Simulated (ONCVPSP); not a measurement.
# lithium ONCV: all-electron and pseudo phase curves

* Element: Li (Z = 3)
* Generator: ONCVPSP 4.0.1
* Type: optimised norm-conserving Vanderbilt (ONCV)
* Functional: PBE
* Relativity: scalar-relativistic
* Frozen core: [He]
* Valence charge: 1
* Reference configuration: 2s1
* Partial waves: 2s: rc 3.35 bohr, ncon 4, nbas 7, qcut 2 1/bohr, 3 projectors, debl 1.2 Ha; p scattering state at 0.24 Ha: rc 3.55 bohr, ncon 4, nbas 7, qcut 2.6 1/bohr, 2 projectors, debl 2.7 Ha; d scattering state at 0.36 Ha: rc 3.45 bohr, ncon 4, nbas 9, qcut 2.7 1/bohr, 2 projectors, debl 1.2 Ha
* Local potential: polynomial inside 2.75 bohr (lpopt 1, dvloc0 2 Ha)
* Core correction: Teter function, fcfact 3.75, rcfact 1.05

In the p channel the program set the typed energies aside and used 0.050, 2.750 Ha.

The phase is arctan(r·R′/R) of the radial function R(r), unwrapped; energies in Ha, scanned from -2 to 5 Ha. A pole is an energy at which the radial function vanishes at the test radius. The pseudo phase is shifted by a multiple of π to meet the all-electron one at the reference energy, and phase errors are pseudo minus all-electron; the curves can meet again beyond the range given. Levels narrower than the energy grid can be missing from the lists of poles. Where the grid stepped over a known ghost or core level, its pole and its step of π were put in at the level’s energy.

For each channel, where are the poles, and over which energies does the pseudopotential scatter like the atom?

```tsv
channel	radius (bohr)	reference energy (Ha)	poles, all-electron	poles, pseudo	unbroken range about the reference energy with phases within 0.05 rad	phase error 1 Ha above the reference energy (rad)
s	3.40	-0.11	-1.91, 0.30, 2.09, 4.87	0.30, 2.09	-1.9 to 3.2	+0.000
p	3.61	0.05	0.28, 1.53, 3.63	0.39, 3.03	0.0 to 0.2	+2.739
d	3.50	0.36	0.97, 2.80	0.97, 2.85	below 3.5	+0.000
```

Note: no bound ghost flagged; GHOST(+) flagged for p at 85.7 eV.

Phases in the s channel:

```tsv
E (Ha)	all-electron	pseudo
-1.98	4.527	1.386
-1.62	1.359	1.359
-1.26	1.317	1.317
-0.90	1.239	1.239
-0.54	1.022	1.022
-0.18	-0.447	-0.447
0.18	-1.474	-1.473
0.54	-1.744	-1.744
0.90	-2.609	-2.609
1.26	-4.389	-4.389
1.62	-4.604	-4.604
1.98	-4.692	-4.692
2.34	-4.760	-4.760
2.70	-4.853	-4.852
3.06	-5.147	-5.137
3.42	-7.289	-7.238
3.78	-7.681	-7.666
4.14	-7.772	-7.760
4.50	-7.819	-7.806
4.86	-7.853	-7.837
```

Timing: the ONCVPSP run behind this took 3.9 s of wall time on one thread (processor not recorded).
